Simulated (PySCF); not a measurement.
Ligand exchange on a metal centre used in film growth or etching (Hf OH-OCH3). Gas-phase values, no solvent. One relaxed conformer stands for each flexible species; it need not be the lowest.

These are B3LYP-D3(BJ)/def2-TZVP // BP86-D3(BJ)/def2-SVP in PySCF values and carry that method's errors. B3LYP has the VWN-RPA correlation part, as in Gaussian. 

```
species                                       HOMO (eV)  coordination number  LUMO (eV)  mean distance from the central atom to its bonded neighbours (Å)
--------------------------------------------  ---------  -------------------  ---------  ----------------------------------------------------------------
1 of 4 OH replaced by OCH3 ([Hf(OH)3(OCH3)])        [?]                    4      -0.20                                                             1.944
2 of 4 OH replaced by OCH3                          [?]                    4        [?]                                                             1.945
3 of 4 OH replaced by OCH3                        -7.27                  [?]      -0.12                                                             1.946
4 of 4 OH replaced by OCH3 ([Hf(OCH3)4])          -7.28                    4      -0.07                                                             1.947
```

What belongs in the gaps?


- 1 of 4 OH replaced by OCH3 ([Hf(OH)3(OCH3)]), HOMO (eV): -7.56
- 2 of 4 OH replaced by OCH3, HOMO (eV): -7.34
- 2 of 4 OH replaced by OCH3, LUMO (eV): -0.17
- 3 of 4 OH replaced by OCH3, coordination number: 4
